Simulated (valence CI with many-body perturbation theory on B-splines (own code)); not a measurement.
# Energy levels of Fm⁶⁸⁺

Computed by configuration interaction combined with many-body perturbation theory (CI+MBPT): four valence electrons over a frozen Dirac-Fock core [Ar] 3d10, radial functions for each j: 11 s, 11 p, 10 d, 8 f, 5 g, 2 h, with the one-electron correlation potential Σ1, the two-electron term Σ2, the three-electron term Σ3, Breit, model QED; selected CI, second order for the rest, scaled by the run's own slope (own B-spline code, finite nucleus).

No measured spectrum was set against this ion. As an estimate, large intervals hold to a few tenths of a per cent, small ones and those within an open d or f shell to about a per cent. Among the levels kept, up to 610 cm⁻¹ of a level comes from second order outside the variational space, and about a tenth of that is noise between levels of different J, which matters for small intervals.

Levels 91 to 135 of 174, with energies above the lowest level, (4s^2 4p1/2^2) J=0. "Leading %" is the weight of the configuration and term that name the level; weights of strongly mixed levels are sums over their largest components and can fall short. In the jj column 3d3/2^4 stands for four electrons in 3d with j = 3/2. Lifetimes count E1, E2, E3, M1 and M2 decay at the calculated energies, and are blank where another channel may lead or the interval is too uncertain; long ones can be off by a factor of two.

| No. | Configuration | Term | J | E (Ry) | Leading % | g | Lifetime | Leading jj |
| --- | --- | --- | --- | --- | --- | --- | --- | --- |
| 91 | 4s 4p 4d2 | 3P° | 0 | 122.60 | 48 |  | 78.8 fs | 4s 4p1/2 4d3/2^2 (93 %) |
| 92 | 4s 4p 4d2 | 3D° | 1 | 123.22 | 27 | 0.945 | 70.7 fs | 4s 4p1/2 4d3/2^2 (98 %) |
| 93 | 4s 4p 4d2 | 3D° | 1 | 123.34 | 30 | 0.922 | 59.4 fs | 4s 4p1/2 4d3/2^2 (96 %) |
| 94 | 4s 4p3 | 1P° | 1 | 123.60 | 35 | 1.173 | 57.3 fs | 4s 4p3/2^3 (98 %) |
| 95 | 4s 4p 4d2 | 3D° | 2 | 123.66 | 28 | 1.138 | 46.2 fs | 4s 4p1/2 4d3/2^2 (94 %) |
| 96 | 4p3 4d | 3F° | 4 | 124.11 | 48 | 1.236 | 241 fs | 4p1/2^2 4p3/2 4d5/2 (93 %) |
| 97 | 4p3 4d | 3D° | 2 | 124.68 | 32 | 1.216 | 184 fs | 4p1/2^2 4p3/2 4d5/2 (91 %) |
| 98 | 4s2 4d2 | 3F | 4 | 125.36 | 66 | 1.170 | 334 fs | 4s^2 4d5/2^2 (90 %) |
| 99 | 4s2 4d2 | 1D | 2 | 125.55 | 46 | 1.185 | 364 fs | 4s^2 4d5/2^2 (95 %) |
| 100 | 4p3 4d | 3D° | 3 | 125.67 | 41 | 1.202 | 182 fs | 4p1/2^2 4p3/2 4d5/2 (89 %) |
| 101 | 4p3 4d | 3D° | 1 | 126.15 | 29 | 1.071 | 195 fs | 4p1/2^2 4p3/2 4d5/2 (90 %) |
| 102 | 4s2 4d2 | 1S | 0 | 126.49 | 63 |  | 363 fs | 4s^2 4d5/2^2 (97 %) |
| 103 | 4s 4p 4d2 | 5G° | 3 | 127.86 | 27 | 1.092 | 630 fs | 4s 4p1/2 4d3/2 4d5/2 (82 %) |
| 104 | 4s 4p 4d2 | 5G° | 4 | 128.04 | 24 | 1.066 | 1.21 ps | 4s 4p1/2 4d3/2 4d5/2 (78 %) |
| 105 | 4s 4p 4d2 | 5D° | 2 | 128.10 | 25 | 1.191 | 632 fs | 4s 4p1/2 4d3/2 4d5/2 (89 %) |
| 106 | 4s 4p 4d2 | 5P° | 1 | 128.33 | 36 | 1.785 | 635 fs | 4s 4p1/2 4d3/2 4d5/2 (97 %) |
| 107 | 4s 4p 4d2 | 3H° | 5 | 128.79 | 24 | 1.100 | 3.21 ps | 4s 4p1/2 4d3/2 4d5/2 (74 %) |
| 108 | 4s 4p 4d2 | 3H° | 4 | 129.15 | 29 | 0.972 | 620 fs | 4s 4p1/2 4d3/2 4d5/2 (83 %) |
| 109 | 4s 4p 4d2 | 3G° | 3 | 129.40 | 27 | 1.023 | 493 fs | 4s 4p1/2 4d3/2 4d5/2 (74 %) |
| 110 | 4s 4p2 4f | 5G° | 2 | 129.43 | 22 | 0.949 | 732 fs | 4s 4p1/2 4p3/2 4f5/2 (66 %) |
| 111 | 4s 4p2 4f | 5G° | 3 | 129.52 | 27 | 1.019 | 496 fs | 4s 4p1/2 4p3/2 4f5/2 (66 %) |
| 112 | 4s 4p2 4f | 5F° | 1 | 129.61 | 65 | 0.333 | 814 fs | 4s 4p1/2 4p3/2 4f5/2 (89 %) |
| 113 | 4s 4p2 4f | 5G° | 4 | 129.88 | 22 | 1.165 | 187 fs | 4s 4p1/2 4p3/2 4f5/2 (56 %) |
| 114 | 4s 4p2 4f | 5F° | 2 | 129.91 | 11 | 0.962 | 541 fs | 4s 4p1/2 4d3/2 4d5/2 (67 %) |
| 115 | 4s 4p 4d2 | 3D° | 1 | 130.08 | 33 | 0.867 | 495 fs | 4s 4p1/2 4d3/2 4d5/2 (81 %) |
| 116 | 4s 4p2 4f | 3F° | 3 | 130.13 | 13 | 1.146 | 131 fs | 4s 4p1/2 4d3/2 4d5/2 (56 %) |
| 117 | 4s 4p2 4f | 3G° | 4 | 130.16 | 32 | 1.101 | 283 fs | 4s 4p1/2 4p3/2 4f5/2 (77 %) |
| 118 | 4s 4p 4d2 | 3P° | 0 | 130.26 | 49 |  | 522 fs | 4s 4p1/2 4d3/2 4d5/2 (96 %) |
| 119 | 4s 4p2 4f | 3F° | 2 | 130.50 | 14 | 1.164 | 112 fs | 4s 4p1/2 4d3/2 4d5/2 (62 %) |
| 120 | 4s 4p 4d2 | 3G° | 3 | 130.96 | 13 | 1.064 | 77.0 fs | 4s 4p1/2 4d3/2 4d5/2 (68 %) |
| 121 | 4s 4p2 4f | 3F° | 2 | 131.09 | 12 | 1.333 | 99.0 fs | 4s 4p1/2 4d3/2 4d5/2 (58 %) |
| 122 | 4s 4p2 4f | 3F° | 3 | 131.17 | 17 | 1.136 | 135 fs | 4s 4p1/2 4p3/2 4f5/2 (58 %) |
| 123 | 4s 4p2 4f | 5G° | 5 | 131.18 | 30 | 1.139 | 543 fs | 4s 4p1/2 4p3/2 4f5/2 (60 %) |
| 124 | 4s 4p2 4f | 5D° | 1 | 131.21 | 29 | 1.107 | 447 fs | 4s 4p1/2 4p3/2 4f5/2 (88 %) |
| 125 | 4s 4p2 4f | 5D° | 4 | 131.33 | 26 | 1.220 | 154 fs | 4s 4p1/2 4p3/2 4f7/2 (41 %) |
| 126 | 4s 4p2 4f | 3P° | 0 | 131.33 | 62 |  | 827 fs | 4s 4p1/2 4p3/2 4f5/2 (98 %) |
| 127 | 4s 4p2 4f | 3D° | 2 | 131.52 | 18 | 1.094 | 100 fs | 4s 4p1/2 4d3/2 4d5/2 (53 %) |
| 128 | 4s 4p2 4f | 3G° | 3 | 131.58 | 54 | 0.930 | 151 fs | 4s 4p1/2 4p3/2 4f5/2 (76 %) |
| 129 | 4s 4p2 4f | 5F° | 5 | 131.71 | 50 | 1.295 | 1.30 ps | 4s 4p1/2 4p3/2 4f7/2 (93 %) |
| 130 | 4s 4p 4d2 | 1P° | 1 | 131.92 | 14 | 1.134 | 66.6 fs | 4s 4p1/2 4d3/2 4d5/2 (80 %) |
| 131 | 4s 4p2 4f | 3D° | 3 | 132.07 | 42 | 1.178 | 425 fs | 4s 4p1/2 4p3/2 4f7/2 (80 %) |
| 132 | 4s 4p2 4f | 3F° | 2 | 132.08 | 26 | 0.832 | 103 fs | 4s 4p1/2 4p3/2 4f5/2 (83 %) |
| 133 | 4s 4p2 4f | 3H° | 4 | 132.15 | 25 | 1.070 | 259 fs | 4s 4p1/2 4p3/2 4f5/2 (44 %) |
| 134 | 4s 4p2 4f | 3F° | 2 | 132.31 | 44 | 0.895 | 130 fs | 4s 4p1/2 4p3/2 4f5/2 (69 %) |
| 135 | 4s 4p2 4f | 3G° | 4 | 132.35 | 28 | 1.118 | 191 fs | 4s 4p1/2 4p3/2 4f5/2 (40 %) |

Where two levels of one J and parity lie close, their mixing, g and order are uncertain.

The calculation behind this took 2.6 min of wall time on one thread of Arm Neoverse V1. The host was shared with other jobs.
